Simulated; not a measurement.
`C=N[SiH](N)Cl`, charge 0, multiplicity 1.

Question: Give a relaxed structure at PBE0-D4/def2-TZVP. (Best estimate.)

Answer: the program gave:
Z-matrix (Å, degrees):
```
Si
N 1 1.728
Cl 1 2.067 2 110.8
N 1 1.698 2 113.6 3 119.1
H 1 1.476 2 106.1 3 -118.8
C 2 1.256 1 128.2 3 3.0
H 4 1.007 1 120.1 2 -85.2
H 4 1.007 1 120.4 2 62.1
H 6 1.096 2 120.3 1 180.0
H 6 1.100 2 123.7 1 -0.1
```
This is one stationary point; other conformers may exist.

Wall-clock time of a run on this molecule: PBE0-D4/def2-TZVP vibrational analysis, 2.2 min. It ran on 4 threads of Arm Neoverse V2. Shared host; development build.
